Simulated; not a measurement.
The gradient vanishes at this geometry of [Cl3Ge]+ (point group D3h).

```xyz
4

Cl    -1.4947    -1.3955     0.0435
Ge     0.0000     0.0000     0.0000
Cl    -0.4617     1.9920    -0.0452
Cl     1.9564    -0.5965     0.0018
```
Charge +1, spin multiplicity 1.

### Question
Minimum or saddle, according to PBE0/def2-TZVP, unrestricted as run?

### Answer
Minimum. Harmonic wavenumbers (cm⁻¹): 145, 145, 151, 434, 549, 549. No other multiplicity that converged ends lower. At this point <S²> = 0.00.
